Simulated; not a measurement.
The numbers below are computed, except where a source is named.
All-electron atom: Sg III in [Rn] 5f14 6d3 7s1. Level of theory: Dirac Kohn-Sham, PBEsol, spin-unpolarised, spherical densities, finite nucleus; open shells are shared between the two j in proportion to 2j + 1; Fermi nuclear charge, rms radius 5.97 fm (estimated from 0.836 A^(1/3) + 0.57 fm) (a radial shooting solver on a logarithmic mesh with Libxc functionals).

Spin-orbit splittings of the eigenvalues, e(l+1/2) - e(l-1/2), with zeta = 2 splitting/(2l+1) and mean radii in bohr:

[
 {"shell": "2p", "occ.": "6", "splitting (eV)": "7967", "zeta (eV)": "5311", "<r> j=l-1/2": "0.03523", "<r> j=l+1/2": "0.04757"},
 {"shell": "3p", "occ.": "6", "splitting (eV)": "1902", "zeta (eV)": "1268", "<r> j=l-1/2": "0.1093", "<r> j=l+1/2": "0.1313"},
 {"shell": "3d", "occ.": "10", "splitting (eV)": "346.8", "zeta (eV)": "138.7", "<r> j=l-1/2": "0.1122", "<r> j=l+1/2": "0.1184"},
 {"shell": "4p", "occ.": "6", "splitting (eV)": "529.6", "zeta (eV)": "353.0", "<r> j=l-1/2": "0.2489", "<r> j=l+1/2": "0.2899"},
 {"shell": "4d", "occ.": "10", "splitting (eV)": "90.28", "zeta (eV)": "36.11", "<r> j=l-1/2": "0.2821", "<r> j=l+1/2": "0.2934"},
 {"shell": "4f", "occ.": "14", "splitting (eV)": "25.91", "zeta (eV)": "7.402", "<r> j=l-1/2": "0.2738", "<r> j=l+1/2": "0.2791"},
 {"shell": "5p", "occ.": "6", "splitting (eV)": "144.7", "zeta (eV)": "96.44", "<r> j=l-1/2": "0.5179", "<r> j=l+1/2": "0.6018"},
 {"shell": "5d", "occ.": "10", "splitting (eV)": "21.02", "zeta (eV)": "8.406", "<r> j=l-1/2": "0.6469", "<r> j=l+1/2": "0.6741"},
 {"shell": "5f", "occ.": "14", "splitting (eV)": "3.708", "zeta (eV)": "1.059", "<r> j=l-1/2": "0.8519", "<r> j=l+1/2": "0.8757"},
 {"shell": "6p", "occ.": "6", "splitting (eV)": "25.30", "zeta (eV)": "16.87", "<r> j=l-1/2": "1.180", "<r> j=l+1/2": "1.433"},
 {"shell": "6d", "occ.": "3", "splitting (eV)": "1.748", "zeta (eV)": "0.6991", "<r> j=l-1/2": "1.990", "<r> j=l+1/2": "2.112"}
]

Timing: the run behind this needed 0.2 s on one thread of Arm Neoverse V2. The host was shared, so the time is rough.
